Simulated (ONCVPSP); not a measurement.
Ac (Z = 89): excitation energies, all-electron against ONCV

ONCVPSP 4.0.1 input, shortened (lines: element, Z, core and valence counts, functional; n l f; lmax; l rc ep ncon nbas qcut; lloc lpopt rc5 dvloc0; l nproj debl; icmod fcfact rcfact), PBEsol, scalar-relativistic:

```
  Ac 89.00   15    2  -116133      upf
    1    0    2.00
    2    0    2.00
    2    1    6.00
    3    0    2.00
    3    1    6.00
    3    2   10.00
    4    0    2.00
    4    1    6.00
    4    2   10.00
    4    3   14.00
    5    0    2.00
    5    1    6.00
    5    2   10.00
    6    0    2.00
    6    1    6.00
    6    2    1.00
    7    0    2.00
    3
    0    3.60    0.00    4    8    1.60
    1    4.00    0.09    4    7    2.20
    2    4.00    0.00    4    9    3.20
    3    3.10    0.43    4    8    3.60
    4    5    2.25    0.00
    0    3    1.60
    1    2    3.50
    2    3    0.60
    3    2    1.70
    2    0.60    1.10
```

In the p channel the program set the typed energies aside and used 0.050, 3.550 Ha. In the f channel the program set the typed energies aside and used 0.000, 1.700 Ha.

Energies are relative to the spin-unpolarised reference configuration 6d1 7s2; without spin polarisation the order of configurations can differ from experiment.

```json
{"valence configuration": "6d1 7s1", "charge": "+1", "ΔE all-electron (eV)": "6.298", "error AE − PS (meV)": "-3.6"}
{"valence configuration": "6d1 7s0", "charge": "+2", "ΔE all-electron (eV)": "17.536", "error AE − PS (meV)": "-49"}
{"valence configuration": "6d0 7s2", "charge": "+1", "ΔE all-electron (eV)": "5.152", "error AE − PS (meV)": "-41"}
```

Question: What are ΔE and the potential's error for 6d1 7s1.5?

Answer: ΔE = 2.556 eV all-electron; the error (AE − PS) is -0.9 meV.

Levels in the configuration 6d0 7s2:

```
level  all-electron (eV)  pseudo (eV)
   7s             -9.316       -9.351
```

Note: no bound ghost flagged; GHOST(+) flagged for s at 22.7 eV.

Run time: the ONCVPSP run behind this took 7.8 s of wall time on one thread (processor not recorded).
